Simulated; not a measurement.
Species: the nobelium ion No12+. Configuration: [Hg] 5f(5/2: 6, 7/2: 2) 6p(1/2: 1, 3/2: 1) (not the ground configuration). Calculated with a radial shooting solver on a logarithmic mesh with Libxc functionals: Dirac Kohn-Sham, PBE, spin-unpolarised, spherical densities, finite nucleus; Fermi nuclear charge, rms radius 5.9 fm (estimated from 0.836 A^(1/3) + 0.57 fm).

Normalised radial functions P(r) = r R(r) (large component), r in bohr:

r,5f5/2,5f7/2
0.001547,0.0000,0.0000
0.002048,0.0000,0.0000
0.002731,0.0000,0.0000
0.003642,0.0000,0.0000
0.004819,0.0000,0.0000
0.006428,0.0001,0.0001
0.008573,0.0002,0.0002
0.01143,0.0006,0.0004
0.01513,0.0016,0.0012
0.02018,0.0041,0.0034
0.02691,0.0105,0.0089
0.03561,0.0251,0.0220
0.0475,0.0581,0.0523
0.06335,0.1248,0.1150
0.08382,0.2390,0.2244
0.1118,0.4104,0.3922
0.1491,0.5932,0.5769
0.1973,0.6712,0.6661
0.2631,0.4978,0.5128
0.3509,0.0031,0.0380
0.4643,-0.6363,-0.5960
0.6193,-1.1238,-1.0982
0.826,-1.1805,-1.1802
1.093,-0.8707,-0.8876
1.458,-0.4395,-0.4576
1.944,-0.1397,-0.1490
2.572,-0.0254,-0.0278
3.431,-0.0019,-0.0022

5f5/2: eigenvalue -211.89 eV, 1 radial node at r = 0.351 bohr, <r> = 0.845 bohr, 90 % of the charge inside 1.26 bohr. 5f7/2: eigenvalue -208.57 eV, 1 radial node at r = 0.357 bohr, <r> = 0.859 bohr, 90 % of the charge inside 1.28 bohr.

Cost: the run behind this needed 0.25 s of wall time on one thread (processor not recorded).
